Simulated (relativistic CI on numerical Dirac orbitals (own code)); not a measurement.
**Sensitivity of the levels of Md LVIII to α and to the nuclear radius**

Method of calculation: Dirac-Coulomb-Breit CI, separate exchange-only KLI orbitals for each configuration, derivatives by finite differences, unscaled Slater integrals, QED left out (own radial code, finite nucleus).

Configuration list (outside the closed core [Ar] 3d10): 4s²4p⁶4d⁸, 4s²4p⁶4d⁷4f, 4s²4p⁵4d⁹, 4s²4p⁴4d¹⁰, 4s²4p⁵4d⁸4f, 4s4p⁶4d⁹, 4s4p⁶4d⁸4f, 4p⁶4d¹⁰. Levels of other configurations are missing.

With x = (α/α₀)² − 1 an excitation energy changes as ω = ω₀ + qx; K = 2q/ω₀ is the relative enhancement. Terms are leading LS components, so labels can repeat. The field-shift factor is F = δν/δ⟨r²⟩ for the transition from the lowest level.

Lowest level 4s²4p⁶4d⁸ ³F4.

| Level | ω₀ (cm⁻¹) | q (cm⁻¹) | K | F (GHz/fm²) |
| --- | --- | --- | --- | --- |
| 4s²4p⁶4d⁸ ¹D2 | 44143 | 1194 | 0.0541 | -1.59 |
| 4s²4p⁶4d⁸ ¹S0 | 151382 | 7996 | 0.106 | 2.63 |
| 4s²4p⁶4d⁸ ³F3 | 711139 | 755500 | 2.12 | 96.5 |
| 4s²4p⁶4d⁸ ³P2 | 759688 | 757300 | 1.99 | 96.7 |
| 4s²4p⁶4d⁸ ³P1 | 782319 | 758600 | 1.94 | 99 |
| 4s²4p⁶4d⁸ ¹G4 | 785404 | 752300 | 1.92 | 98.8 |
| 4s²4p⁶4d⁸ ³F2 | 1460190 | 1.513e+06 | 2.07 | 192 |
| 4s²4p⁶4d⁸ ³P0 | 1583116 | 1.513e+06 | 1.91 | 197 |
| 4s²4p⁶4d⁷4f ³G°4 | 2596618 | 22470 | 0.0173 | 191 |
| 4s²4p⁶4d⁷4f ⁵G°5 | 2616203 | 29750 | 0.0227 | 192 |
| 4s²4p⁶4d⁷4f ³F°3 | 2626325 | 37920 | 0.0289 | 192 |
| 4s²4p⁶4d⁷4f ³P°2 | 2630828 | 25810 | 0.0196 | 191 |
| 4s²4p⁶4d⁷4f ³F°2 | 2643115 | 29420 | 0.0223 | 189 |

At this charge energies of transitions that change n are usually good to better than 1 %, and those within a shell (Δn = 0) to a few per cent.
